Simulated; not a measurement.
H I, configuration 2s1 (not the ground configuration).

Method: scalar-relativistic Kohn-Sham, LDA (Slater exchange, VWN5 correlation), spin-polarised, spherical densities, point nucleus; open shells are filled with parallel spins first; computed with a radial shooting solver on a logarithmic mesh with Libxc functionals.

Energy parts (eV):
total: -3.526
kinetic: 3.392
electron-nucleus: -6.796
Hartree: 2.099
exchange-correlation: -2.221

Orbitals (lengths in bohr, moments of r in powers of bohr; <r^-3> diverges for s and p1/2; r(90%) holds 90 % of the orbital's charge):
orbital  occ.  eigenvalue (eV)   <r^-3>  <r^2>  <r^4>  r(90%)
1s up       0         -12.3717        -  2.595  18.06    2.49
2s up       1          -2.1218        -  39.47   2493    8.78
2p up       0          -1.8056  0.02983  34.85   2132    8.48

The highest occupied level is 2s up at -2.122 eV. The configuration is held as typed, so some empty levels lie below it. Summed over all electrons, <r^2> = 39.47 bohr^2, which gives a Langevin (diamagnetic) susceptibility term of -31.3 x 10^-6 cm^3/mol.

Run time: the run behind this took 0.02 s on one thread (processor not recorded).
